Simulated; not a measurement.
# Nudged elastic band run: BClH$_{5}$NO

Input file:

```yaml
crystal:
  periodic: [false, false, false]
  atoms:
    - { symbol: B, position_ang: [0.113852, -0.496989, -0.165114] }
    - { symbol: Cl, position_ang: [0.096774, -1.164493, 1.502027] }
    - { symbol: "N", position_ang: [1.341155, -0.275278, -0.792197] }
    - { symbol: H, position_ang: [2.226916, -0.465095, -0.355017] }
    - { symbol: H, position_ang: [1.393959, 0.099012, -1.726735] }
    - { symbol: O, position_ang: [-1.055286, -0.216195, -0.804064] }
    - { symbol: H, position_ang: [-1.822472, -0.408635, -0.25367] }
    - { symbol: H, position_ang: [-0.083403, 2.544054, 0.960935] }
    - { symbol: H, position_ang: [-0.092196, 2.207119, 1.623634] }
basis:
  gaussian: { orbitals: "6-31G*" }
hamiltonian:
  xc: pbe0
  dispersion: d4
neb:
  order_check: false
  images: 9
  f_tol: 0.05
  max_iterations: 60
  final_atoms:
    - { symbol: B, position_ang: [0.59942298, 0.59735716, -0.30406363] }
    - { symbol: Cl, position_ang: [-1.71870736, 0.44902528, 3.04558033] }
    - { symbol: "N", position_ang: [1.34747344, 0.07953131, -1.36951487] }
    - { symbol: H, position_ang: [1.20125053, -0.81742994, -1.809361] }
    - { symbol: H, position_ang: [2.10829513, 0.60249833, -1.77327602] }
    - { symbol: O, position_ang: [-0.45619104, -0.07917962, 0.27937935] }
    - { symbol: H, position_ang: [-0.63078601, -0.95340097, -0.09148654] }
    - { symbol: H, position_ang: [0.85085987, 1.67504735, 0.14792291] }
    - { symbol: H, position_ang: [-1.18231854, 0.27005109, 1.86461847] }
  initial_path:
    images:
      - { positions_ang: [[0.113852, -0.496989, -0.165114], [0.096774, -1.164493, 1.502027], [1.341155, -0.275278, -0.792197], [2.226916, -0.465095, -0.355017], [1.393959, 0.099012, -1.726735], [-1.055286, -0.216195, -0.804064], [-1.822472, -0.408635, -0.25367], [-0.083403, 2.544054, 0.960935], [-0.092196, 2.207119, 1.623634]] }
      - { positions_ang: [[0.09053755, -0.3969413, -0.13144512], [0.07876617, -0.92604229, 1.64423645], [1.34014965, -0.22494631, -0.78920855], [2.13936294, -0.56218057, -0.48815958], [1.47491628, 0.25619124, -1.59489419], [-1.08957138, -0.17054521, -0.78258722], [-1.80736887, -0.49196083, -0.29826642], [-0.04967343, 2.31918978, 0.86014319], [-0.0578199, 2.02073548, 1.56998044]] }
      - { positions_ang: [[0.06722311, -0.29689359, -0.09777624], [0.06075833, -0.68759158, 1.7864459], [1.3391443, -0.17461462, -0.7862201], [2.05180988, -0.65926614, -0.62130215], [1.55587356, 0.41337049, -1.46305338], [-1.12385676, -0.12489541, -0.76111043], [-1.79226575, -0.57528666, -0.34286284], [-0.01594387, 2.09432556, 0.75935138], [-0.02344381, 1.83435195, 1.51632688]] }
      - { positions_ang: [[0.04390866, -0.19684589, -0.06410736], [0.0427505, -0.44914086, 1.92865534], [1.33813895, -0.12428293, -0.78323166], [1.96425683, -0.75635171, -0.75444473], [1.63683083, 0.57054973, -1.33121257], [-1.15814213, -0.07924562, -0.73963365], [-1.77716262, -0.65861249, -0.38745926], [0.0177857, 1.86946134, 0.65855956], [0.01093229, 1.64796843, 1.46267332]] }
      - { positions_ang: [[0.02059421, -0.09679819, -0.03043848], [0.02474267, -0.21069015, 2.07086479], [1.3371336, -0.07395124, -0.78024321], [1.87670377, -0.85343728, -0.8875873], [1.71778811, 0.72772898, -1.19937176], [-1.19242751, -0.03359582, -0.71815687], [-1.76205949, -0.74193832, -0.43205568], [0.05151526, 1.64459712, 0.55776775], [0.04530839, 1.46158491, 1.40901976]] }
      - { positions_ang: [[-0.00272024, 0.00324951, 0.0032304], [0.00673483, 0.02776056, 2.21307424], [1.33612825, -0.02361956, -0.77725476], [1.78915071, -0.95052285, -1.02072988], [1.79874539, 0.88490822, -1.06753095], [-1.22671289, 0.01205397, -0.69668009], [-1.74695637, -0.82526415, -0.4766521], [0.08524483, 1.4197329, 0.45697594], [0.07968449, 1.27520139, 1.3553662]] }
      - { positions_ang: [[0.11770841, 0.12207104, -0.05822841], [-0.3383536, 0.11201351, 2.37957546], [1.33839729, -0.00298938, -0.89570678], [1.67157067, -0.92390427, -1.1784561], [1.86065534, 0.82842624, -1.20867996], [-1.07260852, -0.00619275, -0.5014682], [-1.5237223, -0.85089151, -0.39961899], [0.23836783, 1.47079579, 0.39516533], [-0.17271612, 1.07417133, 1.45721665]] }
      - { positions_ang: [[0.23813705, 0.24089257, -0.11968721], [-0.68344204, 0.19626645, 2.54607667], [1.34066633, 0.01764079, -1.01415881], [1.55399064, -0.89728569, -1.33618232], [1.92256529, 0.77194426, -1.34982898], [-0.91850415, -0.02443947, -0.30625631], [-1.30048823, -0.87651888, -0.32258588], [0.39149084, 1.52185868, 0.33335473], [-0.42511672, 0.87314127, 1.55906711]] }
      - { positions_ang: [[0.35856569, 0.3597141, -0.18114602], [-1.02853048, 0.2805194, 2.71257789], [1.34293536, 0.03827097, -1.13261083], [1.4364106, -0.8706671, -1.49390855], [1.98447524, 0.71546228, -1.49097799], [-0.76439978, -0.04268619, -0.11104442], [-1.07725415, -0.90214624, -0.24555277], [0.54461385, 1.57292157, 0.27154412], [-0.67751733, 0.67211121, 1.66091756]] }
      - { positions_ang: [[0.47899433, 0.47853563, -0.24260482], [-1.37361892, 0.36477234, 2.87907911], [1.3452044, 0.05890114, -1.25106285], [1.31883056, -0.84404852, -1.65163477], [2.04638518, 0.6589803, -1.632127], [-0.61029541, -0.06093291, 0.08416747], [-0.85402008, -0.92777361, -0.16851966], [0.69773686, 1.62398446, 0.20973351], [-0.92991793, 0.47108115, 1.76276801]] }
      - { positions_ang: [[0.59942298, 0.59735716, -0.30406363], [-1.71870736, 0.44902528, 3.04558033], [1.34747344, 0.07953131, -1.36951487], [1.20125053, -0.81742994, -1.809361], [2.10829513, 0.60249833, -1.77327602], [-0.45619104, -0.07917962, 0.27937935], [-0.63078601, -0.95340097, -0.09148654], [0.85085987, 1.67504735, 0.14792291], [-1.18231854, 0.27005109, 1.86461847]] }
```

Command:

```bash
$ dft run input.yaml --threads 1 --pin off --max-ram 2048MiB --backend cpu --events-out ev --progress --plain --runs-dir out
```

Output, in part (warnings, iteration lines):

```
NEB end point (image 0): max|allowed force component| = 2.698e-2 eV/Å (the criterion of neb.relax_end_points is 1.000e-2)
NEB end point (image 10): max|allowed force component| = 2.303e-2 eV/Å (the criterion of neb.relax_end_points is 1.000e-2)
NEB iter   1: max|band force component| = 1.057e1 eV/Å  barrier→ = 4.3466 eV  barrier← = 3.7140 eV  Δτ_max = 0.2000 Å  (272 SCF iters)
NEB iter   2: max|band force component| = 3.144e0 eV/Å  barrier→ = 2.8420 eV  barrier← = 2.2094 eV  Δτ_max = 0.2000 Å  (254 SCF iters)
NEB iter   3: max|band force component| = 2.338e0 eV/Å  barrier→ = 2.4719 eV  barrier← = 1.8393 eV  Δτ_max = 0.2000 Å  (256 SCF iters)
NEB iter   4: max|band force component| = 1.428e0 eV/Å  barrier→ = 2.2983 eV  barrier← = 1.6657 eV  Δτ_max = 0.2000 Å  (254 SCF iters)
NEB iter   5: max|band force component| = 1.313e0 eV/Å  barrier→ = 2.2453 eV  barrier← = 1.6127 eV  Δτ_max = 0.1986 Å  (251 SCF iters)
NEB iter   6: max|band force component| = 1.491e0 eV/Å  barrier→ = 2.2311 eV  barrier← = 1.5985 eV  Δτ_max = 0.1014 Å  (253 SCF iters)
NEB iter   7: max|band force component| = 1.450e0 eV/Å  barrier→ = 2.1847 eV  barrier← = 1.5522 eV  Δτ_max = 0.1005 Å  (250 SCF iters)
NEB iter   8: max|band force component| = 7.223e-1 eV/Å  barrier→ = 2.1628 eV  barrier← = 1.5302 eV  Δτ_max = 0.1962 Å  (255 SCF iters)
NEB iter   9: max|band force component| = 6.835e-1 eV/Å  barrier→ = 2.2704 eV  barrier← = 1.6378 eV  Δτ_max = 0.1000 Å  (250 SCF iters)
NEB iter  10: max|band force component| = 6.955e-1 eV/Å  barrier→ = 2.1620 eV  barrier← = 1.5294 eV  Δτ_max = 0.0504 Å  (252 SCF iters)
NEB iter  11: max|band force component| = 6.584e-1 eV/Å  barrier→ = 2.0339 eV  barrier← = 1.4013 eV  Δτ_max = 0.0515 Å  (255 SCF iters)
NEB iter  12: max|band force component| = 7.056e-1 eV/Å  barrier→ = 1.9220 eV  barrier← = 1.2894 eV  Δτ_max = 0.0506 Å  (244 SCF iters)
NEB iter  13: max|band force component| = 6.612e-1 eV/Å  barrier→ = 1.8334 eV  barrier← = 1.2008 eV  Δτ_max = 0.0499 Å  (237 SCF iters)
NEB iter  14: max|band force component| = 5.756e-1 eV/Å  barrier→ = 1.7502 eV  barrier← = 1.1176 eV  Δτ_max = 0.0499 Å  (232 SCF iters)
NEB iter  15: max|band force component| = 5.921e-1 eV/Å  barrier→ = 1.6801 eV  barrier← = 1.0476 eV  Δτ_max = 0.0249 Å  (241 SCF iters)
NEB iter  16: max|band force component| = 1.098e0 eV/Å  barrier→ = 1.6860 eV  barrier← = 1.0534 eV  CI = image 5  Δτ_max = 0.0250 Å  (218 SCF iters)
NEB iter  17: max|band force component| = 1.020e0 eV/Å  barrier→ = 1.7358 eV  barrier← = 1.1033 eV  CI = image 5  Δτ_max = 0.0501 Å  (224 SCF iters)
NEB iter  18: max|band force component| = 1.019e0 eV/Å  barrier→ = 1.8458 eV  barrier← = 1.2133 eV  CI = image 5  Δτ_max = 0.1001 Å  (241 SCF iters)
NEB iter  19: max|band force component| = 1.248e0 eV/Å  barrier→ = 2.1176 eV  barrier← = 1.4850 eV  CI = image 5  Δτ_max = 0.1021 Å  (251 SCF iters)
NEB iter  20: max|band force component| = 8.517e-1 eV/Å  barrier→ = 2.2064 eV  barrier← = 1.5738 eV  CI = image 5  Δτ_max = 0.1968 Å  (248 SCF iters)
NEB iter  21: max|band force component| = 8.113e-1 eV/Å  barrier→ = 2.1606 eV  barrier← = 1.5280 eV  CI = image 5  Δτ_max = 0.2000 Å  (251 SCF iters)
NEB iter  22: max|band force component| = 9.339e-1 eV/Å  barrier→ = 2.1462 eV  barrier← = 1.5136 eV  CI = image 5  Δτ_max = 0.0998 Å  (253 SCF iters)
NEB iter  23: max|band force component| = 7.214e-1 eV/Å  barrier→ = 2.1315 eV  barrier← = 1.4989 eV  CI = image 5  Δτ_max = 0.1031 Å  (245 SCF iters)
NEB iter  24: max|band force component| = 4.138e-1 eV/Å  barrier→ = 2.1305 eV  barrier← = 1.4979 eV  CI = image 5  Δτ_max = 0.1000 Å  (244 SCF iters)
NEB iter  25: max|band force component| = 2.895e-1 eV/Å  barrier→ = 2.1301 eV  barrier← = 1.4975 eV  CI = image 5  Δτ_max = 0.0999 Å  (249 SCF iters)
NEB iter  26: max|band force component| = 1.260e-1 eV/Å  barrier→ = 2.1298 eV  barrier← = 1.4972 eV  CI = image 5  Δτ_max = 0.1996 Å  (248 SCF iters)
NEB iter  27: max|band force component| = 2.505e-1 eV/Å  barrier→ = 2.1297 eV  barrier← = 1.4971 eV  CI = image 5  Δτ_max = 0.1007 Å  (244 SCF iters)
NEB iter  28: max|band force component| = 2.894e-1 eV/Å  barrier→ = 2.1297 eV  barrier← = 1.4971 eV  CI = image 5  Δτ_max = 0.0501 Å  (247 SCF iters)
NEB iter  29: max|band force component| = 2.700e-1 eV/Å  barrier→ = 2.1297 eV  barrier← = 1.4971 eV  CI = image 5  Δτ_max = 0.0510 Å  (249 SCF iters)
NEB iter  30: max|band force component| = 2.269e-1 eV/Å  barrier→ = 2.1296 eV  barrier← = 1.4971 eV  CI = image 5  Δτ_max = 0.1023 Å  (233 SCF iters)
NEB iter  31: max|band force component| = 2.766e-1 eV/Å  barrier→ = 2.1296 eV  barrier← = 1.4971 eV  CI = image 5  Δτ_max = 0.0501 Å  (239 SCF iters)
NEB iter  32: max|band force component| = 3.003e-1 eV/Å  barrier→ = 2.1296 eV  barrier← = 1.4971 eV  CI = image 5  Δτ_max = 0.0501 Å  (233 SCF iters)
NEB iter  33: max|band force component| = 3.742e-1 eV/Å  barrier→ = 2.1296 eV  barrier← = 1.4971 eV  CI = image 5  Δτ_max = 0.0501 Å  (237 SCF iters)
NEB iter  34: max|band force component| = 3.880e-1 eV/Å  barrier→ = 2.1296 eV  barrier← = 1.4971 eV  CI = image 5  Δτ_max = 0.1001 Å  (232 SCF iters)
NEB iter  35: max|band force component| = 4.860e-1 eV/Å  barrier→ = 2.1296 eV  barrier← = 1.4971 eV  CI = image 5  Δτ_max = 0.1003 Å  (238 SCF iters)
NEB iter  36: max|band force component| = 6.475e-1 eV/Å  barrier→ = 2.1296 eV  barrier← = 1.4971 eV  CI = image 5  Δτ_max = 0.0958 Å  (224 SCF iters)
NEB iter  37: max|band force component| = 8.447e-1 eV/Å  barrier→ = 2.1296 eV  barrier← = 1.4971 eV  CI = image 5  Δτ_max = 0.1001 Å  (225 SCF iters)
NEB iter  38: max|band force component| = 9.535e-1 eV/Å  barrier→ = 2.1296 eV  barrier← = 1.4971 eV  CI = image 5  Δτ_max = 0.0999 Å  (220 SCF iters)
NEB iter  39: max|band force component| = 1.060e0 eV/Å  barrier→ = 2.1296 eV  barrier← = 1.4971 eV  CI = image 5  Δτ_max = 0.1007 Å  (227 SCF iters)
NEB iter  40: max|band force component| = 9.325e-1 eV/Å  barrier→ = 2.1296 eV  barrier← = 1.4971 eV  CI = image 5  Δτ_max = 0.1020 Å  (230 SCF iters)
NEB iter  41: max|band force component| = 9.224e-1 eV/Å  barrier→ = 2.1296 eV  barrier← = 1.4971 eV  CI = image 5  Δτ_max = 0.0503 Å  (227 SCF iters)
NEB iter  42: max|band force component| = 8.035e-1 eV/Å  barrier→ = 2.1296 eV  barrier← = 1.4971 eV  CI = image 5  Δτ_max = 0.0506 Å  (224 SCF iters)
NEB iter  43: max|band force component| = 8.444e-1 eV/Å  barrier→ = 2.1296 eV  barrier← = 1.4971 eV  CI = image 5  Δτ_max = 0.1018 Å  (223 SCF iters)
NEB iter  44: max|band force component| = 1.031e0 eV/Å  barrier→ = 2.1296 eV  barrier← = 1.4971 eV  CI = image 5  Δτ_max = 0.2000 Å  (243 SCF iters)
NEB iter  45: max|band force component| = 8.901e-1 eV/Å  barrier→ = 2.1296 eV  barrier← = 1.4971 eV  CI = image 5  Δτ_max = 0.2000 Å  (238 SCF iters)
NEB iter  46: max|band force component| = 8.011e-1 eV/Å  barrier→ = 2.1296 eV  barrier← = 1.4971 eV  CI = image 5  Δτ_max = 0.2000 Å  (244 SCF iters)
NEB iter  47: max|band force component| = 6.269e-1 eV/Å  barrier→ = 2.1296 eV  barrier← = 1.4971 eV  CI = image 5  Δτ_max = 0.1997 Å  (231 SCF iters)
NEB iter  48: max|band force component| = 7.777e-1 eV/Å  barrier→ = 2.1296 eV  barrier← = 1.4971 eV  CI = image 5  Δτ_max = 0.1017 Å  (235 SCF iters)
NEB iter  49: max|band force component| = 3.159e-1 eV/Å  barrier→ = 2.1296 eV  barrier← = 1.4971 eV  CI = image 5  Δτ_max = 0.1981 Å  (234 SCF iters)
NEB iter  50: max|band force component| = 1.634e-1 eV/Å  barrier→ = 2.1296 eV  barrier← = 1.4971 eV  CI = image 5  Δτ_max = 0.1979 Å  (236 SCF iters)
NEB iter  51: max|band force component| = 3.434e-1 eV/Å  barrier→ = 2.1296 eV  barrier← = 1.4971 eV  CI = image 5  Δτ_max = 0.1003 Å  (232 SCF iters)
NEB iter  52: max|band force component| = 4.102e-1 eV/Å  barrier→ = 2.1296 eV  barrier← = 1.4971 eV  CI = image 5  Δτ_max = 0.0499 Å  (234 SCF iters)
NEB iter  53: max|band force component| = 2.937e-1 eV/Å  barrier→ = 2.1296 eV  barrier← = 1.4971 eV  CI = image 5  Δτ_max = 0.0499 Å  (222 SCF iters)
NEB iter  54: max|band force component| = 1.933e-1 eV/Å  barrier→ = 2.1296 eV  barrier← = 1.4971 eV  CI = image 5  Δτ_max = 0.0503 Å  (218 SCF iters)
NEB iter  55: max|band force component| = 3.198e-1 eV/Å  barrier→ = 2.1296 eV  barrier← = 1.4971 eV  CI = image 5  Δτ_max = 0.0499 Å  (232 SCF iters)
NEB iter  56: max|band force component| = 2.767e-1 eV/Å  barrier→ = 2.1296 eV  barrier← = 1.4971 eV  CI = image 5  Δτ_max = 0.0995 Å  (238 SCF iters)
NEB iter  57: max|band force component| = 3.016e-1 eV/Å  barrier→ = 2.1296 eV  barrier← = 1.4971 eV  CI = image 5  Δτ_max = 0.1979 Å  (220 SCF iters)
NEB iter  58: max|band force component| = 3.545e-1 eV/Å  barrier→ = 2.1296 eV  barrier← = 1.4971 eV  CI = image 5  Δτ_max = 0.1983 Å  (214 SCF iters)
NEB iter  59: max|band force component| = 3.425e-1 eV/Å  barrier→ = 2.1296 eV  barrier← = 1.4971 eV  CI = image 5  Δτ_max = 0.1988 Å  (208 SCF iters)
NEB iter  60: max|band force component| = 2.679e-1 eV/Å  barrier→ = 2.1296 eV  barrier← = 1.4971 eV  CI = image 5  Δτ_max = 0.1994 Å  (221 SCF iters)
Error: NEB band did not converge after 60 iterations: max|band force component| = 2.68e-1 eV/Å (threshold 5.0e-2); raise `neb.max_iterations` in a new run, which can start from the last band evaluated (`neb.initial_path`, with `crystal.atoms` and `neb.final_atoms` set to its first and last images), …
```

It did not converge within its limit. The band didn't meet its force threshold, so its energies are provisional: the largest band force was still 0.27 eV/Å, and over the last iterations the top stayed at 2.13 eV. Neighbouring images lie up to 2.9 Å apart, so the band is torn or far too coarse. Inner images lie below an end point, which means an intermediate or an end that isn't the lowest structure nearby. The orbitals stay closed-shell, which can raise the energy where a bond breaks towards radicals; this wasn't checked here.

Final band (atoms are numbered from 1 in the order of the input):

```csv
image,path coordinate (Å),energy (eV),B1–Cl2 (Å),H8–H9 (Å),B1–H8 (Å)
0,0.00,0.00,1.80,0.74,3.25
1,2.90,-0.02,1.79,0.74,3.63
2,5.80,0.16,1.80,0.75,3.57
3,8.70,-0.02,1.79,0.74,3.65
4,11.60,-0.01,1.80,0.75,3.08
5,14.51,2.13,2.34,0.90,1.38
6,15.83,0.84,3.30,1.82,1.21
7,17.15,0.80,3.90,1.81,1.21
8,18.47,0.85,3.85,1.93,1.20
9,19.79,0.69,3.65,2.58,1.20
10,21.11,0.63,4.08,3.01,1.20
```

The run took 25 min on 1 thread of Arm Neoverse V1, on a shared host, peak memory 0.17 GiB.
